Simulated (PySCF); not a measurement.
Isomers of C4H9ClSi, one GFN2-xTB conformer each. Single-point energies are computed at PBE0/pcSseg-1 (PySCF, gas phase, no added dispersion term), electronic only.

```
                  SMILES  GFN2-xTB relative energy (kJ/mol)
          Cl[SiH2]C1CCC1                                0.0
[SiH3][C@H]1C[C@H](Cl)C1                              114.8
         C=C(C)C[SiH2]Cl                               25.1
          Cl[SiH2]CC1CC1                               24.1
```

Conformers: `[Cl:1][SiH2:2][CH:3]1[CH2:4][CH2:5][CH2:6]1` with Cl1–Si2–C3–C4 -174°, Si2–C3–C4–C5 131°, C3–C4–C5–C6 -10°, C4–C5–C6–C3 10°, Si2–C3–C6–C5 -131°; `[SiH3:1][C@H:2]1[CH2:3][C@H:4]([Cl:5])[CH2:6]1` with Si1–C2–C3–C4 103°, C2–C3–C4–Cl5 134°, C3–C4–C6–C2 -14°, Si1–C2–C6–C4 -103°; `[CH2:1]=[C:2]([CH3:3])[CH2:4][SiH2:5][Cl:6]` with C1–C2–C4–Si5 99°, C2–C4–Si5–Cl6 -174°; `[Cl:1][SiH2:2][CH2:3][CH:4]1[CH2:5][CH2:6]1` with Cl1–Si2–C3–C4 62°, Si2–C3–C4–C5 82°.

Q: What does PBE0/pcSseg-1 give for the same structures?

A: 
| SMILES | PBE0/pcSseg-1 E (Eh) | PBE0/pcSseg-1 (kJ/mol) | GFN2-xTB (kJ/mol) | point group |
| --- | --- | --- | --- | --- |
| C=C(C)C[SiH2]Cl | -907.04707 | 0.0 | 25.1 | C1 |
| Cl[SiH2]CC1CC1 | -907.03826 | 23.1 | 24.1 | C1 |
| Cl[SiH2]C1CCC1 | -907.03770 | 24.6 | 0.0 | C1 |
| [SiH3][C@H]1C[C@H](Cl)C1 | -906.98512 | 162.6 | 114.8 | Cs |

GFN2-xTB puts Cl[SiH2]C1CCC1 lowest instead; measured from each level's own lowest isomer, the values differ by up to 47.8 kJ/mol ([SiH3][C@H]1C[C@H](Cl)C1: 114.8 against 162.6). As drawn, the lowest has a C=C bond outside aromatic rings, which the highest lacks; the highest has a four-membered ring, which the lowest lacks. Neighbours about 10 kJ/mol apart or less (Cl[SiH2]CC1CC1 and Cl[SiH2]C1CCC1) can change places with a better method, another conformer or zero-point energy.

Q: Which frontier levels, dipoles and rotational constants go with these structures?

A: 
| SMILES | HOMO (eV, PBE0/pcSseg-1) | LUMO (eV) | dipole (D) | A, B, C (MHz) |
| --- | --- | --- | --- | --- |
| C=C(C)C[SiH2]Cl | -7.14 | 0.05 | 1.68 | 5871, 958.3, 908.0 |
| Cl[SiH2]CC1CC1 | -7.78 | 0.57 | 1.77 | 4898, 1100, 1023 |
| Cl[SiH2]C1CCC1 | -7.95 | 0.44 | 2.03 | 5806, 1154, 1028 |
| [SiH3][C@H]1C[C@H](Cl)C1 | -8.08 | 0.49 | 1.76 | 7459, 1015, 980.1 |

Time and hardware: 4 timed runs behind this (PBE0/pcSseg-1 NMR shielding; inputs of 15 atoms) took 18 to 34 s of wall time each, on one thread of Arm Neoverse V1 or Arm Neoverse V2 (where recorded). Some hosts were shared with other jobs, which can slow a run.
